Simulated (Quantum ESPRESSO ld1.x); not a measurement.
The terbium ion Tb+, configuration [Xe] 4f9 6s1. Calculated with ld1.x of Quantum ESPRESSO 7.5: scalar-relativistic Kohn-Sham, LDA (Slater exchange, Perdew-Wang correlation), spin-polarised, spherical densities, point nucleus; open shells are filled with parallel spins first.

Normalised radial functions P(r) = r R(r), r in bohr:

```
   r/bohr * 5s up, o 5p up (the largest magnitude, 1.03, reaches the edge; | marks zero, & curves that meet)
 0.003081                             o  *
 0.004862                             o   *
 0.007732                             |o  *
   0.0122                             | o *
   0.0194                             | *o
  0.03061                           * |    o
  0.04868                       *     |     o
  0.07681                        *    |  o
   0.1222                        o    |   *
   0.1927                     o       |        *
   0.3065                        *    |   o
   0.4837                *            |           o
   0.7692                       o     |           *
    1.214     o                       |                          *
     1.93           o                 |             *
    3.045                        o    | *
    4.843                            o*
    7.642                             &
    12.15                             &
```

5s up: eigenvalue -54.941 eV, 4 radial nodes at r = 0.0261, 0.104, 0.271, 0.641 bohr, <r> = 1.32 bohr, 90 % of the charge inside 1.91 bohr. 5p up: eigenvalue -32.051 eV, 3 radial nodes at r = 0.0928, 0.273, 0.688 bohr, <r> = 1.56 bohr, 90 % of the charge inside 2.31 bohr.

Cost: the calculation behind this took 1.1 s of wall time on one thread (processor not recorded).
